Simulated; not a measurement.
Molecule: C3H8BS (charge 0, doublet). It need not be the lowest isomer of its formula. SMILES: S(C)B(C)[CH2]
Geometry from a B3LYP-D3(BJ)/def2-TZVP optimisation:
```
B
C 1 1.5183
H 2 1.0852 1 123.52
H 2 1.0855 3 114.24 1 180.00
C 1 1.5742 2 124.02 3 180.00
H 5 1.0913 1 112.24 2 0.00
H 5 1.0946 6 107.61 1 123.16
H 5 1.0946 6 107.61 7 113.68
S 1 1.8057 2 113.74 3 0.00
C 9 1.8192 1 105.41 2 -180.00
H 10 1.0878 9 107.49 1 180.00
H 10 1.0882 11 109.26 9 120.11
H 10 1.0882 11 109.26 12 119.79
```
Charge 0, spin multiplicity 2.

Property: atomisation energy (electronic, to ground-state atoms); the coupled-cluster value holds the core correlation from cc-pwCVTZ, in kcal/mol. Valence correlation only, unless marked. Open shells are spin-unrestricted. No spin-orbit coupling. Non-relativistic. CBS(X,Y): correlation extrapolated as X^-3; Hartree-Fock from the larger set.

Level to compare with: CCSD(T)/CBS(cc-pV(T+d)Z,cc-pV(Q+d)Z) plus the core term, 1179.8 kcal/mol. It is a level with limits of its own, and the differences hold the functionals' basis error too.

Problem. Rank these functionals by how close they come to CCSD(T)/CBS(cc-pV(T+d)Z,cc-pV(Q+d)Z), closest first: BHLYP/def2-TZVPD; SVWN5/def2-TZVPD; r2SCANh/def2-TZVPD.

Solution. r2SCANh/def2-TZVPD (hybrid meta-GGA, 1183.0 kcal/mol, difference 3.2), BHLYP/def2-TZVPD (global hybrid, 1149.5 kcal/mol, difference -30.3), SVWN5/def2-TZVPD (LDA, 1336.1 kcal/mol, difference 156.3)
